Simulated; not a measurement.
The input (input.yaml):

```yaml
crystal:
  periodic: [false, false, false]
  atoms:
    - { symbol: "N", position_ang: [-1.398878, -0.247985, -0.48363] }
    - { symbol: Si, position_ang: [0.303303, -0.085163, -0.924847] }
    - { symbol: C, position_ang: [1.022622, 0.175623, 0.83043] }
    - { symbol: O, position_ang: [0.418238, -0.671815, 1.721096] }
    - { symbol: Cl, position_ang: [0.599809, 2.004475, 1.218837] }
    - { symbol: H, position_ang: [-1.893933, 0.624557, -0.298391] }
    - { symbol: H, position_ang: [-1.978649, -0.831461, -1.084051] }
    - { symbol: H, position_ang: [0.71841, -1.409672, -1.481717] }
    - { symbol: H, position_ang: [0.670306, 1.020416, -1.857238] }
    - { symbol: H, position_ang: [2.108627, 0.145805, 0.976902] }
    - { symbol: H, position_ang: [-0.504555, -0.781678, 1.40331] }
basis:
  gaussian: { orbitals: cc-pVDZ }
hamiltonian:
  xc: b3lyp
  dispersion: d4
neb:
  order_check: false
  images: 7
  f_tol: 0.5
  max_iterations: 60
  final_atoms:
    - { symbol: "N", position_ang: [-1.21733139, -0.26541877, -0.2793728] }
    - { symbol: Si, position_ang: [0.37855183, -0.01241254, -1.11281896] }
    - { symbol: C, position_ang: [1.52516051, 0.32668505, 0.39383418] }
    - { symbol: O, position_ang: [0.67296308, -0.66251484, 1.41434714] }
    - { symbol: Cl, position_ang: [0.81717461, 2.01990352, 0.94234128] }
    - { symbol: H, position_ang: [-1.7510068, 0.59347294, -0.13438365] }
    - { symbol: H, position_ang: [-1.84242303, -0.96523192, -0.68018679] }
    - { symbol: H, position_ang: [0.6594939, -1.32948324, -1.76631364] }
    - { symbol: H, position_ang: [0.37449552, 1.08543857, -2.12136928] }
    - { symbol: H, position_ang: [0.75968235, -0.2500866, 2.29104332] }
    - { symbol: H, position_ang: [-0.31146057, -0.59725018, 1.07358021] }
  initial_path:
    images:
      - { positions_ang: [[-1.398878, -0.247985, -0.48363], [0.303303, -0.085163, -0.924847], [1.022622, 0.175623, 0.83043], [0.418238, -0.671815, 1.721096], [0.599809, 2.004475, 1.218837], [-1.893933, 0.624557, -0.298391], [-1.978649, -0.831461, -1.084051], [0.71841, -1.409672, -1.481717], [0.670306, 1.020416, -1.857238], [2.108627, 0.145805, 0.976902], [-0.504555, -0.781678, 1.40331]] }
      - { positions_ang: [[-1.42479241, -0.20091814, -0.55497426], [0.26269346, -0.02989873, -0.92530662], [1.01635703, 0.18660919, 0.80275913], [0.48057287, -0.67266877, 1.72566789], [0.65412713, 1.96585989, 1.26234969], [-1.91086699, 0.46331758, -0.65241079], [-1.91837377, -0.85378978, -0.90431659], [0.68491961, -1.31885115, -1.53520531], [0.60195578, 1.09996058, -1.82854812], [2.03089476, -0.05637623, 1.02269906], [-0.41218746, -0.64014244, 1.60798692]] }
      - { positions_ang: [[-1.45070683, -0.15385129, -0.62631853], [0.22208392, 0.02536554, -0.92576624], [1.01009206, 0.19759538, 0.77508826], [0.54290775, -0.67352253, 1.73023978], [0.70844525, 1.92724478, 1.30586238], [-1.92780098, 0.30207816, -1.00643057], [-1.85809854, -0.87611856, -0.72458218], [0.65142921, -1.22803031, -1.58869362], [0.53360555, 1.17950515, -1.79985824], [1.95316251, -0.25855745, 1.06849612], [-0.31981991, -0.49860687, 1.81266384]] }
      - { positions_ang: [[-1.47662124, -0.10678443, -0.69766279], [0.18147439, 0.08062982, -0.92622586], [1.0038271, 0.20858157, 0.74741739], [0.60524262, -0.6743763, 1.73481168], [0.76276338, 1.88862967, 1.34937507], [-1.94473498, 0.14083874, -1.36045036], [-1.79782331, -0.89844734, -0.54484777], [0.61793882, -1.13720946, -1.64218193], [0.46525533, 1.25904973, -1.77116837], [1.87543027, -0.46073868, 1.11429318], [-0.22745237, -0.35707131, 2.01734075]] }
      - { positions_ang: [[-1.50253566, -0.05971757, -0.76900706], [0.14086485, 0.13589409, -0.92668548], [0.99756213, 0.21956775, 0.71974652], [0.66757749, -0.67523007, 1.73938357], [0.81708151, 1.85001456, 1.39288776], [-1.96166897, -0.02040068, -1.71447014], [-1.73754808, -0.92077612, -0.36511337], [0.58444843, -1.04638862, -1.69567024], [0.39690511, 1.33859431, -1.74247849], [1.79769803, -0.6629199, 1.16009024], [-0.13508483, -0.21553575, 2.22201767]] }
      - { positions_ang: [[-1.43123459, -0.11114287, -0.64659849], [0.20028659, 0.09881743, -0.97321885], [1.12946172, 0.24634708, 0.63826844], [0.66892389, -0.67205126, 1.65812446], [0.81710478, 1.8924868, 1.28025114], [-1.90900342, 0.13306772, -1.31944852], [-1.76376682, -0.93189007, -0.44388172], [0.60320979, -1.11716227, -1.71333109], [0.39130271, 1.27530537, -1.83720119], [1.53819411, -0.55971158, 1.44282851], [-0.17917876, -0.31096436, 1.93490831]] }
      - { positions_ang: [[-1.35993353, -0.16256817, -0.52418993], [0.25970834, 0.06174078, -1.01975222], [1.26136132, 0.2731264, 0.55679035], [0.67027029, -0.66887245, 1.57686535], [0.81712806, 1.93495904, 1.16761452], [-1.85633788, 0.28653613, -0.9244269], [-1.78998556, -0.94300402, -0.52265008], [0.62197116, -1.18793593, -1.73099194], [0.38570031, 1.21201644, -1.93192388], [1.27869019, -0.45650325, 1.72556678], [-0.2232727, -0.40639296, 1.64779894]] }
      - { positions_ang: [[-1.28863246, -0.21399347, -0.40178136], [0.31913008, 0.02466412, -1.06628559], [1.39326092, 0.29990573, 0.47531226], [0.67161668, -0.66569364, 1.49560625], [0.81715133, 1.97743128, 1.0549779], [-1.80367234, 0.44000454, -0.52940527], [-1.8162043, -0.95411797, -0.60141843], [0.64073253, -1.25870958, -1.74865279], [0.38009792, 1.1487275, -2.02664658], [1.01918627, -0.35329492, 2.00830505], [-0.26736664, -0.50182157, 1.36068958]] }
      - { positions_ang: [[-1.21733139, -0.26541877, -0.2793728], [0.37855183, -0.01241254, -1.11281896], [1.52516051, 0.32668505, 0.39383418], [0.67296308, -0.66251484, 1.41434714], [0.81717461, 2.01990352, 0.94234128], [-1.7510068, 0.59347294, -0.13438365], [-1.84242303, -0.96523192, -0.68018679], [0.6594939, -1.32948324, -1.76631364], [0.37449552, 1.08543857, -2.12136928], [0.75968235, -0.2500866, 2.29104332], [-0.31146057, -0.59725018, 1.07358021]] }
```

Run as:

```bash
$ dft run input.yaml --threads 2 --pin off --max-ram 3072MiB --backend cpu --events-out ev --progress --plain --runs-dir out
```

Hardware: 2 threads of Intel(R) Xeon(R) 6975P-C (Granite Rapids), with other jobs on the host.

**Question.** Roughly how long does this run take, and how much memory?

**Answer.** 4 min, with a peak of 0.29 GiB, for 19 band iterations.
